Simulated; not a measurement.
Valence configurations of Mt (all share [Rn]). Calculated with a radial shooting solver on a logarithmic mesh with Libxc functionals: scalar-relativistic Kohn-Sham, r2SCAN, spin-polarised, spherical densities, finite nucleus; open shells are filled with parallel spins first (spin-orbit coupling, left out, can overturn this in heavy ions); meta-GGA in the generalised Kohn-Sham scheme; Fermi nuclear charge, rms radius 6.02 fm (estimated from 0.836 A^(1/3) + 0.57 fm). Energies are relative to 5f14 6d7 7s2; eigenvalues in eV for spin up.

valence               E (eV)  moment (Bohr magnetons)    e(5f)    e(6d)   e(7p)    e(7s)
5f14 6d7 7s2           0.000                        3  -50.933   -6.989       -   -9.046
5f14 6d6.5 7s2 7p0.5   2.063                        4  -52.973   -8.719  -1.774  -10.376
5f14 6d8 7s1           2.483                        3  -49.294   -5.947       -   -8.709
5f14 6d6 7s2 7p1       4.275                        5  -54.918  -10.328  -2.523  -11.582
5f14 6d7 7s1 7p1       5.908                        5  -53.032   -9.106  -2.449  -11.161
5f14 6d5 7s2 7p2       9.104                        7  -58.740  -13.412  -3.808  -13.785
5f14 6d8 7p1          10.271                        3  -51.559   -7.820  -2.160        -
5f14 6d7 7p2          14.637                        5  -55.076  -10.717  -3.442        -
5f14 6d5 7p4          27.982                        7  -62.815  -16.861  -5.427        -
5f13 6d8 7s2          47.901                        3  -57.376   -7.656       -   -9.011

A standard periodic table (an extrapolation for this element) lists [Rn] 5f14 6d7 7s2 as the ground configuration; this level of theory agrees among the configurations tried. The energies are those of spherical high-spin densities, not of single terms.

Cost: 10 timed runs behind this took 0.3 to 0.33 s of wall time each (median 0.3 s), on one thread (processor not recorded).
